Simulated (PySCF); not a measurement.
Compound: ZrCp2Cl2, C₁₀H₁₀Cl₂Zr (singlet state).
Bonds: Zr1–C2, Zr1–C3, Zr1–C4, Zr1–C5, Zr1–C6, Zr1–C12, Zr1–C13, Zr1–C14, Zr1–C15, Zr1–C16, Zr1–Cl22, Zr1–Cl23, C2–C3, C2–C6, C3–C4, C4–C5, C5–C6, C12–C13, C12–C16, C13–C14, C14–C15, C15–C16. Hydrogens: H7 on C2; H8 on C3; H9 on C4; H10 on C5; H11 on C6; H17 on C12; H18 on C13; H19 on C14; H20 on C15; H21 on C16.

Theory: PBE0-D3(BJ)/def2-SVP geometry optimisation, gas phase, def2 core potentials past Kr in PySCF.

Question: Give the optimised bond lengths and angles.

Answer: 
| bond | length (pm) |
| --- | --- |
| Zr1–C2, Zr1–C3 | 251.0 |
| Zr1–C4, Zr1–C5, Zr1–C15 | 253.3 |
| Zr1–C6, Zr1–C12, Zr1–C16 | 249.8 |
| Zr1–C13, Zr1–C14 | 252.4 |
| Zr1–Cl22, Zr1–Cl23 | 241.6 |
| C2–C3 and 4 like bonds | 141.1 |
| C2–C6 and 4 like bonds | 142.0 |
| C2–H7 and 9 like bonds | 108.9 |

Bonds in one row agree within 1 pm and their mean is given. A selection of angles:
| angle | degrees |
| --- | --- |
| C2–Zr1–C3 | 32.7 |
| C2–Zr1–C4 | 54.0 |
| C2–Zr1–C12 | 77.1 |
| C2–Zr1–C13 | 107.8 |
| C2–Zr1–C14 | 128.9 |
| C2–Zr1–Cl22 | 117.9 |
| C2–Zr1–Cl23 | 125.8 |
| C3–Zr1–C12 | 104.2 |
| C3–Zr1–C13 | 136.8 |
| C3–Zr1–C14 | 142.1 |
| C3–Zr1–C15 | 110.1 |
| C3–Zr1–C16 | 90.2 |
| C3–Zr1–Cl22 | 86.0 |
| C3–Zr1–Cl23 | 131.5 |
| C4–Zr1–C5 | 32.2 |
| C4–Zr1–C12 | 131.1 |
| C4–Zr1–C13 | 157.8 |
| C4–Zr1–C14 | 168.3 |
| C4–Zr1–C16 | 122.9 |
| C4–Zr1–Cl22 | 79.9 |
| C4–Zr1–Cl23 | 100.3 |
| C5–Zr1–C12 | 116.5 |
| C5–Zr1–C14 | 159.3 |
| C5–Zr1–C15 | 161.6 |
| C5–Zr1–Cl22 | 106.8 |
| C6–Zr1–C12 | 84.2 |
| C6–Zr1–C14 | 135.7 |
| C6–Zr1–C15 | 132.6 |
| C6–Zr1–C16 | 100.1 |
| C6–Zr1–Cl22 | 133.9 |
| C6–Zr1–Cl23 | 93.0 |
| C13–Zr1–Cl22 | 122.1 |
| C14–Zr1–Cl22 | 89.6 |
| C16–Zr1–Cl22 | 102.8 |
| Cl22–Zr1–Cl23 | 98.7 |
| Zr1–C2–C3 | 73.6 |
| Zr1–C2–H7 | 119.3 |
| C3–C2–C6 | 108.0 |
| C3–C2–H7 | 126.0 |
| Zr1–C3–C4 | 74.6 |
| Zr1–C3–H8 | 117.8 |
| Zr1–C5–C6 | 72.2 |

Dihedral angles: C2–Zr1–C4–C3 -37° (synclinal); C2–Zr1–C5–C4 -78° (synclinal); C2–Zr1–C12–C13 -160° (antiperiplanar); C2–Zr1–C13–C12 21° (synperiplanar); C2–Zr1–C14–C13 -58° (synclinal); C2–Zr1–C15–C14 -137° (anticlinal); C2–Zr1–C16–C12 -86° (synclinal). The mirror-image conformer, all signs reversed, is as good.

Zr1 (zirconium bonded to 10 C and 2 Cl) has angles from 32.2° to 168.3°. The C–Zr distances run from 2.497 Å (Zr1–C16) to 2.535 Å (Zr1–C5), a spread of 0.038 Å.

Point group: near Cs, missed by 0.40 Å at most; the miss may be what the optimiser left on a soft mode. No PBE0-D3(BJ)/def2-SVP frequencies stand behind this structure, so it isn't proved a minimum.

The PBE0-D3(BJ)/def2-SVP geometry optimisation behind this (23 atoms in its input) took 12 min on 2 threads of Arm Neoverse V2, with a peak memory of 1.7 GiB. The host was shared, so the time is rough.
